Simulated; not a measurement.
Values are calculated unless marked as measured or tabulated.
Species: At. Configuration: [Hg] 6p5.

Level of theory: scalar-relativistic Kohn-Sham, LDA (Slater exchange, Perdew-Wang correlation), spin-polarised, spherical densities, finite nucleus; open shells are filled with parallel spins first (spin-orbit coupling, left out, can overturn this in heavy ions); Fermi nuclear charge, rms radius 5.5391 fm (a radial shooting solver on a logarithmic mesh with Libxc functionals).

Energy parts (eV):
part                       energy
total                  -621725.87
kinetic                 709568.60
electron-nucleus      -1557644.83
Hartree                 237211.98
exchange-correlation    -10861.62

Orbitals (lengths in bohr, moments of r in powers of bohr; <r^-3> diverges for s and p1/2):
orbital  occ.  eigenvalue (eV)  <r^-3>       <r^4>
1s up       1        -95783.55       -   2.961e-07
1s down     1        -95783.53       -   2.961e-07
2s up       1        -17367.86       -  0.00004206
2s down     1        -17367.86       -  0.00004206
2p up       3        -14784.39   34150  0.00003572
2p down     3        -14784.38   34140  0.00003572
3s up       1        -4237.366       -    0.001500
3s down     1        -4237.354       -    0.001500
3p up       3        -3504.066    8029    0.001701
3p down     3        -3504.053    8029    0.001701
3d up       5        -2787.261   952.2    0.001305
3d down     5        -2787.249   952.2    0.001305
4s up       1        -997.1171       -     0.03197
4s down     1        -997.0986       -     0.03197
4p up       3        -756.7837    2019     0.04325
4p down     3        -756.7636    2019     0.04324
4d up       5        -488.5450   213.8     0.05671
4d down     5        -488.5230   213.8     0.05671
4f up       7        -194.8694   45.02     0.08092
4f down     7        -194.8454   45.02     0.08090
5s up       1        -186.5570       -      0.6886
5s down     1        -186.5065       -      0.6882
5p up       3        -116.9343   412.7       1.189
5p down     3        -116.8765   412.9       1.187
5d up       5         -39.7929   31.02       3.431
5d down     5         -39.6717   31.11       3.396
6s up       1         -19.8412       -       27.89
6s down     1         -19.3951       -       27.83
6p up       3          -7.0697   40.42       103.3
6p down     2          -6.5972   40.10       108.6

The highest occupied level is 6p down at -6.597 eV. The electron density at the nucleus is 3.79e+06 e/bohr^3 (large components only). Spin moment in Bohr magnetons: 1. The spin density at the nucleus is -4.551 e/bohr^3 (1s -0.366, 2s 0.103, 3s 0.079, 4s -0.020, 5s -0.050, 6s -4.297).

The run behind this took 2.2 s on one thread (processor not recorded).
